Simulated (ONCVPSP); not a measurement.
# Pseudopotential generation for K (Z = 19): ONCV, LDA (Perdew-Zunger), scalar-relativistic.

```
Element                 : K (Z = 19)
Generator               : ONCVPSP 4.0.1
Type                    : optimised norm-conserving Vanderbilt (ONCV)
Functional              : LDA (Perdew-Zunger)
Relativity              : scalar-relativistic
Frozen core             : [Ar]
Valence charge          : 1
Reference configuration : 4s1
Partial waves           : 4s: rc 3.20 bohr, ncon 4, nbas 9, qcut 2.1 1/bohr, 3 projectors, debl 3.9 Ha; p scattering state at 0.1 Ha: rc 3.10 bohr, ncon 4, nbas 8, qcut 2.9 1/bohr, 2 projectors, debl 1 Ha; d scattering state at 0.17 Ha: rc 2.45 bohr, ncon 4, nbas 9, qcut 4 1/bohr, 2 projectors, debl 3.2 Ha
Local potential         : polynomial inside 1.80 bohr (lpopt 5, dvloc0 0 Ha)
Core correction         : none
```

Calculated quality:

```
Cutoffs needed      : 1.3 Ha and 1.9 Ha (the cutoffs (Ha) at which the residual kinetic energy of the hardest occupied pseudo-wave falls to 1 and 0.1 mHa per electron) The cutoffs count occupied waves only; projector 2 of the d channel, the hardest unoccupied one, needs 66 Ha at the loose tolerance.
Ghost test          : ghosts flagged at negative energy: p at -8.2 eV; GHOST(+) flagged for s at 151.7 eV; a true bound ghost makes a file unfit for plane-wave use
Configuration tests : 1 of 2 tests not solved or not reliable
```

Generation and tests took about 3.9 s on one core of a shared server CPU.
